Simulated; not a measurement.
Consider the formal exchange of groups at the Al–C bond: `[OH][AlH]/[CH]=C/F` + `[F][Zn][Br]` → `[OH][AlH][Zn][F]` + `F/C=C/Br`.

Computed with an electronic-structure code on PBE0-D4/def2-TZVP structures; ΔE is electronic, products minus reactants. CCSD(T)/CBS adds triple-zeta CCSD(T) − MP2 to the extrapolated MP2 energy (def2 sets, frozen cores). Double bonds are as drawn, so ΔE can hold a change between cis and trans. For Br outer-core shells are correlated without core-valence functions, which leaves a few kJ/mol of doubt a bond. Scalar relativity is left out up to krypton. Each species was taken in one conformer, which may not be the lowest.

`[OH][AlH]/[CH]=C/F`:

```xyz
9

O    -0.759    1.820   -0.386
Al    0.538    0.803   -0.797
C     0.517   -0.902    0.088
C    -0.467   -1.171    0.934
F    -0.567   -2.329    1.598
H    -0.881    2.696   -0.745
H     1.644    1.271   -1.828
H     1.263   -1.682   -0.053
H    -1.288   -0.506    1.188
```

`[F][Zn][Br]`:

Z-matrix (Å, degrees):
```
Zn
F 1 1.742
Br 1 2.210 2 180.0
```

`[OH][AlH][Zn][F]`:

Cartesian coordinates in Å:
```
O -0.044 1.719 0.302
Al 0.615 0.160 0.165
Zn -1.012 -1.539 -0.503
F -2.184 -2.774 -0.986
H 0.464 2.489 0.554
H 2.160 -0.056 0.468
```

`F/C=C/Br`:

```xyz
6

F    -1.386   -1.114    0.478
C    -0.693   -0.033    0.120
C     0.610   -0.102   -0.076
Br    1.595    1.407   -0.578
H    -1.302    0.857    0.016
H     1.175   -1.016    0.040
```

```tsv
level	ΔE (kJ/mol)
CCSD/def2-TZVPP	181.5
SCS-MP2/def2-QZVPP	186.8
```

Q: What does CCSD(T)/CBS give? (Estimate.)

A: the program gave: +185.3 kJ/mol. The listed levels differ from it by -3.8, 1.5 kJ/mol.

Largest T1 diagnostic among the species: 0.016.

From r2SCAN to r2SCAN0 (25 % exact exchange), in def2-TZVPP and without D4, ΔE moves by +9.4 kJ/mol. In def2-TZVPP, CCSD(T) changes the Hartree–Fock value by −35.1 kJ/mol (the triples alone add −4.5 kJ/mol) and MP2 changes it by −29.0 kJ/mol.

CCSD(T)/CBS has its own doubt, a few kJ/mol and more with outer-core shells, so smaller differences from it don't rank the levels.

Wall-clock times of runs on species here (3 to 9 atoms): PBE0-D4/def2-TZVPP single point (4 runs), 1.3 to 3.8 s each on 2 to 4 threads; MP2/def2-QZVPP single point (2 runs), 21 to 23 s each on 2 threads; PBE0-D4/def2-TZVP relaxation (4 runs), 8 to 54 s each on 2 to 4 threads; PBE0-D4/def2-TZVP vibrational analysis (4 runs), 23 s to 2.4 min each on 2 to 4 threads; CCSD(T)/def2-TZVPP single point (2 runs), 81 s to 2.1 min each on 2 threads. They ran on Arm Neoverse V1 or Arm Neoverse V2. The hosts were shared, and the program was a development build.
